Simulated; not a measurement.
Start from `C[Se]BCl` and change one atom or group to get `[SiH3][Se]BCl`.

PBE0-D4/def2-TZVP geometries, multiplicity 1. Each molecule was computed in one conformer, which needn't be the lowest.

Scalar relativity is left out up to krypton.

```csv
property,`C[Se]BCl`
HOMO energy (B3LYP/def2-TZVPP) / eV,-7.08
HOMO energy (PBE0/def2-TZVPP) / eV,-7.31
HOMO energy (ωB97M-V/def2-TZVPP) / eV,-9.40
HOMO–LUMO gap (PBE0/def2-TZVPP) / eV,6.09
LUMO energy (PBE/def2-TZVPP) / eV,-2.09
size of the dipole moment (ωB97M-V/def2-TZVPP) / D,2.22
```

Task: What does the change do to each property? (Best estimate.)

Result: Computed: 
| property | `[SiH3][Se]BCl` | shift |
| --- | --- | --- |
| HOMO energy (B3LYP/def2-TZVPP) / eV | -7.44 | -0.36 |
| HOMO energy (PBE0/def2-TZVPP) / eV | -7.68 | -0.37 |
| HOMO energy (ωB97M-V/def2-TZVPP) / eV | -9.75 | -0.35 |
| HOMO–LUMO gap (PBE0/def2-TZVPP) / eV | 6.08 | -0.01 |
| LUMO energy (PBE/def2-TZVPP) / eV | -2.48 | -0.39 |
| size of the dipole moment (ωB97M-V/def2-TZVPP) / D | 1.53 | -0.69 |

Dipoles are sizes alone; their direction can turn.

B3LYP here is the variant with VWN-RPA as its local correlation; programs differ in this.

Spin–orbit coupling is left out; it splits and shifts lone-pair levels of the heavy atoms by tenths of an eV.

Positive LUMOs are unbound, so they and the gaps depend on the basis.

Wall times of runs on species here (8 atoms): PBE0-D4/def2-TZVPP single point (2 runs), 2.4 to 2.6 s each; B97M-V/def2-TZVPP single point, 7 s; wB97M-V/def2-TZVPP single point (2 runs), 8.5 to 10 s each; PBE0-D4/def2-TZVP relaxation (2 runs), 47 to 76 s each; PBE0-D4/def2-TZVP vibrational analysis, 91 s. They ran on 4 threads of Arm Neoverse V1 or Arm Neoverse V2. The hosts were shared, and the program was a development build.
